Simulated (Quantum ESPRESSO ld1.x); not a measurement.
Species: Cf23+. Configuration: [Xe] 4f14 5d7. Calculated with ld1.x of Quantum ESPRESSO 7.5: scalar-relativistic Kohn-Sham, revPBE, spin-unpolarised, spherical densities, point nucleus.

Normalised radial functions P(r) = r R(r), r in bohr:

```
   r/bohr * 4d, o 4f, + 5p (the largest magnitude, 1.99, reaches the edge; | marks zero, & curves that meet)
0.0006668                             &
0.0008683                             &
  0.00114                             &
 0.001484                             &
 0.001932                             &
 0.002516                             &
 0.003277                             &+
 0.004266                             &+
   0.0056                             &+
 0.007292                             & +
 0.009495                             &  +
  0.01236                             o*  +
   0.0161                             o*   +
  0.02096                             o *   +
  0.02752                             o   * +
  0.03583                             |o   + *
  0.04666                             |o +       *
  0.06075                           + |  o          *
  0.07911                      +      |    o          *
    0.103                    +        |         o   *
   0.1352                        +    |    *         o
   0.1761                     *       |   +                o
   0.2292       *                     |           +            o
   0.2985  *                          |        +               o
   0.3887       *                 +   |                   o
   0.5102           +     *           |           o
   0.6643         +              *    |    o
    0.865                +           *| o
    1.126                        +    &
    1.467                            +&
     1.91                             &
```

4d: eigenvalue -1468.1 eV, 1 radial node at r = 0.151 bohr, <r> = 0.323 bohr, 90 % of the charge inside 0.475 bohr. 4f: eigenvalue -1058.1 eV, 0 radial nodes, <r> = 0.312 bohr, 90 % of the charge inside 0.478 bohr. 5p: eigenvalue -771.21 eV, 3 radial nodes at r = 0.0548, 0.156, 0.365 bohr, <r> = 0.634 bohr, 90 % of the charge inside 0.890 bohr.

Cost: the run behind this took 0.86 s of wall time on one thread of Intel Xeon at 2.6 GHz. The host was shared with other jobs.
